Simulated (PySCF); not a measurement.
# Nonlinear optical response: `Fc1cccc2cc[nH]c12`, C₈H₆FN

Geometry:
| atom | x (Å) | y (Å) | z (Å) |
| --- | --- | --- | --- |
| F1 | -0.344 | 2.575 | -0.612 |
| C2 | -0.597 | 1.269 | -0.468 |
| C3 | -1.881 | 0.801 | -0.283 |
| C4 | -2.108 | -0.584 | -0.136 |
| C5 | -1.069 | -1.499 | -0.173 |
| C6 | 0.245 | -1.029 | -0.362 |
| C7 | 1.536 | -1.647 | -0.453 |
| C8 | 2.450 | -0.642 | -0.643 |
| N9 | 1.807 | 0.570 | -0.677 |
| C10 | 0.465 | 0.365 | -0.508 |
| H11 | -2.704 | 1.517 | -0.253 |
| H12 | -3.133 | -0.933 | 0.009 |
| H13 | -1.263 | -2.567 | -0.058 |
| H14 | 1.758 | -2.710 | -0.385 |
| H15 | 3.531 | -0.698 | -0.759 |
| H16 | 2.242 | 1.472 | -0.804 |

Computed with quadratic response CAM-B3LYP/aug-cc-pVDZ first hyperpolarisability, Taylor convention, gas phase (PySCF). Geometry: PBE0-D3(BJ)/def2-SVP.

(1) Give β for the processes computed.

(2) Which lowest excitations, dipole and polarisabilities go with it?

Results:

(1) In au, Taylor convention; the vector part is βᵢ = ⅓ Σⱼ (βᵢⱼⱼ + βⱼᵢⱼ + βⱼⱼᵢ); β∥ is 3/5 of the vector part along the dipole, the dipole points from − to +:
```
                   process  λ (nm)  β vector norm    β∥  β HRS  depolarisation ratio
           static β(0;0,0)       ∞          263.3  63.0  105.7                  5.60
second harmonic β(−2ω;ω,ω)    1907          274.2  66.4  110.5                  5.43
         Pockels β(−ω;ω,0)    1907          266.8  64.1      –                     –
second harmonic β(−2ω;ω,ω)    1064          301.5  75.2  122.9                  5.02
         Pockels β(−ω;ω,0)    1064          275.0  66.7      –                     –
```

(2) S1 5.02 eV (f = 0.049); S2 5.14 eV (f = 0.079); S3 5.24 eV (f = 0.002); dipole 1.62 D; isotropic α 101.2 au static, 101.6 au at 1907 nm, 102.6 au at 1064 nm, 103.0 au at 953.5 nm, 107.6 au at 532 nm.

The PySCF run behind this (16 atoms in its input) took 68 s of wall time on one thread of Arm Neoverse V2, with a peak memory of 1.2 GiB. The host was shared with other jobs.
